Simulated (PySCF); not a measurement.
One of the candidates below gave these computed data.

All candidates are C3H12Si2.

| technique | computed result |
| --- | --- |
| UV, first state | lowest singlet excitation: 7.26 eV (171 nm, f = 0.034) [TDDFT CAM-B3LYP/def2-SVPD] |
| NMR, other nuclei | isotropic shieldings of nuclei other than C and H, by class: 410 (1 Si), 471 (1 Si) ppm [GIAO PBE0/pcSseg-1] |
| Rotational structure | rotational constants A, B, C: 5.356, 1.517, 1.278 GHz [GFN2-xTB] |
| Dipole | 0.76 D [CAM-B3LYP/def2-SVPD] |
| 1H NMR | chemical shifts (computed TMS as zero) by class: 3.76 (2 H), 3.39 (3 H), 1.19 (6 H), 1.06 (1 H) ppm [GIAO PBE0/pcSseg-1] |
| 13C NMR | chemical shifts (computed TMS as zero) by class: 23.8 (2 C), 16.3 (1 C) ppm [GIAO PBE0/pcSseg-1] |

Gas-phase values; electronic properties from PySCF, density fitting. Levels stand in brackets. Isolated species at its GFN2-xTB geometry (one conformer only). NMR classes are plain means over equivalent atoms (diastereotopic ones count apart unless rotation or inversion swaps them), as if these changed places fast.

**Question.** Which candidate is it?
A. `CCC[SiH2][SiH3]`
B. `CC[SiH2][SiH2]C`
C. `CC(C)[SiH2][SiH3]`

**Answer.** C. It is `CC(C)[SiH2][SiH3]`. Numbering: `[CH3:1][CH:2]([CH3:3])[SiH2:4][SiH3:5]`. Its formula, C3H12Si2, gives 0 degrees of unsaturation, so no ring and no π bond. 3 carbons fall into 2 classes; from least to most shielded: methyl carbon [C1/C3] (23.8 ppm, 2 C), sp3 carbon bound to silicon [C2] (16.3 ppm). Hydrogen classes from least to most shielded: 2 H on an SiH2 silicon, Si4 (3.76 ppm), 3 H on an SiH3 silicon, Si5 (3.39 ppm), 6 H on 2 methyl carbons, C1/C3 (1.19 ppm, a mean of values up to 0.6 ppm apart in this geometry), 1 H on an sp3 carbon bound to silicon, C2 (1.06 ppm). The other shieldings belong to: 410 ppm, SiH2 silicon [Si4]; 471 ppm, SiH3 silicon [Si5]. The optimised geometry has point group C1 and is an asymmetric top.

The others, at the same levels:
- `CC[SiH2][SiH2]C` fails: it has 3 carbon classes against 2; its computed 13C shifts are 15.1 (1 C), 5.7 (1 C), -9.3 (1 C) ppm, 1H shifts are 3.91 (2 H), 3.75 (2 H), 1.24 (3 H), 0.68 (2 H), 0.14 (3 H) ppm and rotational constant A is 9.154 GHz (against 5.356 GHz).
- `CCC[SiH2][SiH3]` fails: it has 3 carbon classes against 2; its computed 13C shifts are 25.3 (1 C), 21.5 (1 C), 16.1 (1 C) ppm, 1H shifts are 3.94 (2 H), 3.40 (3 H), 1.29 (2 H), 1.13 (3 H), 0.76 (2 H) ppm and rotational constant A is 5.029 GHz (against 5.356 GHz).

Each candidate is one conformer, not necessarily the lowest. Dipoles, sizes and rotational constants follow the conformer. The torsions of the flexible species, by atom-mapped SMILES:
- `[CH3:1][CH:2]([CH3:3])[SiH2:4][SiH3:5]`: C1–C2–Si4–Si5 179°
- `[CH3:1][CH2:2][SiH2:3][SiH2:4][CH3:5]`: C1–C2–Si3–Si4 180°, C2–Si3–Si4–C5 180°
- `[CH3:1][CH2:2][CH2:3][SiH2:4][SiH3:5]`: C1–C2–C3–Si4 178°, C2–C3–Si4–Si5 58°

Wall time of the runs with 17 atoms in the input: PBE0/pcSseg-1 NMR shielding (2 runs), 18 to 32 s each; TDDFT CAM-B3LYP/def2-SVPD (2 runs), 28 to 66 s each; TDDFT PBE0/def2-SVPD, 50 s. They ran on one thread of Arm Neoverse N1 (where recorded). The times give a sense of scale, and aren't a controlled comparison. Some hosts were shared, so the times are rough.
